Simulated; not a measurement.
Gas-phase electronic energies from the program, PBE0-D4/def2-TZVP geometries. CCSD(T)/CBS adds triple-zeta CCSD(T) − MP2 to the extrapolated MP2 energy (def2 sets, frozen cores). This one scheme is used for every species. Functionals use def2-TZVPP. B3LYP here is the variant with VWN-RPA as its local correlation; programs differ in this. Each species was taken in one conformer, which may not be the lowest.

Reaction (ligand exchange at a B–C bond): `C#CBF` + CH₃NH₂ → `CNBF` + `C#C`

| level | ΔE (kJ/mol) | difference from CCSD(T)/CBS |
| --- | --- | --- |
| LDA (SPW92) | -104.1 | -9.3 |
| PBE-D4 | -90.4 | 4.4 |
| revPBE-D4 | -87.3 | 7.5 |
| BLYP-D4 | -90.7 | 4.1 |
| r2SCAN-D4 | -92.6 | 2.2 |
| B97M-V | -87.0 | 7.8 |
| r2SCANh-D4 | -93.8 | 1.0 |
| B2PLYP | -93.4 | 1.4 |
| PBE-QIDH | -94.9 | -0.1 |
| PBE0 | -92.3 | 2.5 |
| B3LYP | -92.1 | 2.7 |
| BHLYP | -95.4 | -0.6 |
| MP2/def2-SVP | -105.4 | -10.6 |
| CCSD(T)/def2-SVP | -105.1 | -10.3 |
| HF/def2-TZVPP | -92.2 | 2.6 |
| HF/def2-QZVPP | -91.8 | 3.0 |
| CCSD(T)/CBS | -94.8 | 0 |

Largest T1 diagnostic among the species: 0.015.

Leaving LDA and LC-ωPBE aside and taking each functional with its dispersion term where it has one, the values, not all of them listed here, spread over 12.5 kJ/mol, from CAM-B3LYP-D4 to B97M-V. LDA lies −14.8 kJ/mol from PBE without D4. At CCSD(T), def2-SVP lies −10.3 kJ/mol from the extrapolated value and def2-TZVPP −0.1 kJ/mol. From BLYP to BHLYP (50 % exact exchange), in def2-TZVPP and without D4, ΔE moves by −6.9 kJ/mol.

CCSD(T)/CBS has its own doubt, a few kJ/mol and more with outer-core shells, so smaller differences from it don't rank the levels.

Wall-clock times of runs on species here (4 to 9 atoms): CCSD(T)/def2-SVP single point (4 runs), 0.25 to 2.5 s each; CAM-B3LYP-D4/def2-TZVPP single point (4 runs), 0.4 to 2.2 s each; B97M-V/def2-TZVPP single point (4 runs), 0.85 to 5.5 s each; PBE0-D4/def2-TZVP vibrational analysis (4 runs), 6 s to 1.8 min each. They ran on 2 threads of AMD EPYC 7R13 (where recorded). Some hosts were shared, so the times are rough. The program was a development build.
